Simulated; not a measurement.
`[F][GeH]1[BH][CH2]1` and `[F][GeH]1[CH2][GaH]1` differ in one element.

PBE0-D4/def2-TZVP geometries, multiplicity 1.

Scalar relativity is left out up to krypton.

```tsv
property	`[F][GeH]1[BH][CH2]1`
HOMO energy (PBE0/def2-TZVPP) / eV	-7.28
LUMO energy (ωB97M-V/def2-TZVPP) / eV	0.19
HOMO–LUMO gap (ωB97M-V/def2-TZVPP) / eV	9.52
HOMO–LUMO gap (PBE0/def2-TZVPP) / eV	5.59
HOMO energy (PBE/def2-TZVPP) / eV	-6.33
LUMO energy (PBE0/def2-TZVPP) / eV	-1.69
```

Q: What does the change do to each property? (Estimate.)

A: the program gave:
```
                               property  `[F][GeH]1[CH2][GaH]1`  shift
     HOMO energy (PBE0/def2-TZVPP) / eV                   -6.30   0.98
  LUMO energy (ωB97M-V/def2-TZVPP) / eV                   -0.59  -0.78
HOMO–LUMO gap (ωB97M-V/def2-TZVPP) / eV                    7.69  -1.83
   HOMO–LUMO gap (PBE0/def2-TZVPP) / eV                    3.96  -1.63
      HOMO energy (PBE/def2-TZVPP) / eV                   -5.31   1.02
     LUMO energy (PBE0/def2-TZVPP) / eV                   -2.34  -0.65
```

With PBE0 the HOMO rises by 0.98 eV and the LUMO falls by 0.65 eV, so the gap narrows by about 1.63 eV. PBE moves the HOMO by 1.02 eV and ωB97M-V by 1.05 eV.

Positive LUMOs are unbound, so they and the gaps depend on the basis.

Wall-clock times of runs on species here (8 atoms): PBE0-D4/def2-TZVPP single point (2 runs), 2.6 to 2.8 s each on 2 to 4 threads; B97M-V/def2-TZVPP single point, 9.5 s on 2 threads; PBE0-D4/def2-TZVP relaxation (2 runs), 30 to 59 s each on 2 to 4 threads; PBE0-D4/def2-TZVP vibrational analysis, 1.7 min on 2 threads. The processor was Arm Neoverse V2. The hosts were shared, and the program was a development build.
